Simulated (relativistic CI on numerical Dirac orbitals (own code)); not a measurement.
A reference radial Dirac CI calculation of No2+ gave the lowest total energy -36645.21486 Ha in 14 SCF steps, from this input:

```
atom No  Z=102  charge=2  electrons=100
nucleus A=259  rms_radius_fm=5.8989
hamiltonian dirac-coulomb  breit=on  qed=on  c_scale=1
orbitals kli  potential=per-configuration
slater_scale 1
correlation none
mixing on
grid step=0.0125 r_max=86.5
scf mixing=0.4 start=green max_iterations=150 tolerance=2e-08 node_fill=0.05
configurations
  [Rn] 5f14
end
```

One setting was then changed, and the output read:

```
SCF 1: [Rn] 5f14
 iter      energy (Ha)   residual   last orbital (Ha)
    1    -36673.361834   3.31e+00     -3.54415
    2    -36735.283726   1.20e+00     -1.98716
    3    -36739.146343   4.87e-01     -1.70381
    4    -36739.893486   2.62e-01     -1.70072
    5    -36740.076859   8.08e-02     -1.64685
    6    -36740.077002   2.90e-02     -1.61778
    7    -36740.083343   1.52e-02     -1.62290
    8    -36740.087894   8.74e-04     -1.62905
    9    -36740.087829   5.52e-04     -1.62901
   10    -36740.087722   1.87e-05     -1.62879
   11    -36740.087718   4.09e-06     -1.62878
   12    -36740.087717   8.87e-07     -1.62878
   13    -36740.087717   5.51e-08     -1.62878
   14    -36740.087717   2.02e-09     -1.62878
orbital energies (Ha): 5p3/2 -10.9360  5d3/2 -6.5175  5d5/2 -5.9325  5f5/2 -1.0834  5f7/2 -0.9989  6s -3.1539  6p1/2 -2.2435  6p3/2 -1.6288
configuration averages (Ha): Dirac-Coulomb, Breit, QED
  6p6                         -36740.087717   55.220324    0.000000
levels: no., configuration, term, J, E (cm-1), weight
   1 6p6                    1S   0                0.0  1.00
lowest total energy -36684.867394 Ha
end: converged
```

Question: Which setting was changed?
A. configuration list
B. Slater scale
C. start potential
D. QED terms

Answer: D. The QED terms off.
